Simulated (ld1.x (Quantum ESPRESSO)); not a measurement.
# PBE PAW dataset for molybdenum (Mo), non-relativistic all-electron reference.

```
Element                 : molybdenum (Mo)
Generator               : ld1.x (Quantum ESPRESSO) 7.5
Type                    : PAW
Functional              : PBE
Relativity              : non-relativistic
Frozen core             : [Kr]
Valence charge          : 6
Reference configuration : 4d5.5 5s0.5 5p0
Partial waves           : 5s (bound): rcut 2.00, rcutus 2.65 bohr; 5s channel at 2.8 Ry: rcut 2.00, rcutus 2.65 bohr; 5p (bound, empty): rcut 3.10, rcutus 3.35 bohr; 5p channel at 3.95 Ry: rcut 3.10, rcutus 3.35 bohr; 4d (bound): rcut 1.95, rcutus 2.25 bohr; 4d channel at 0.55 Ry: rcut 1.95, rcutus 2.25 bohr
Local potential         : all-electron potential smoothed inside 1.90 bohr (lloc = -1)
Core correction         : a·sin(br)/r model core, default radius (ld1.x builds one for every PAW set, though the input has nlcc=.false.)
Augmentation charge     : PSQ, inside the norm-conserving radii
```

**Question.** Does this generation succeed?

**Answer.** No. ld1.x (Quantum ESPRESSO) 7.5 stopped with "new_paw_hamiltonian: negative rho": the spherical valence density built from the smooth waves and the augmentation charge turned negative at some radius.

Cost: the run behind this lasted 0.11 s of wall time on one thread (processor not recorded).
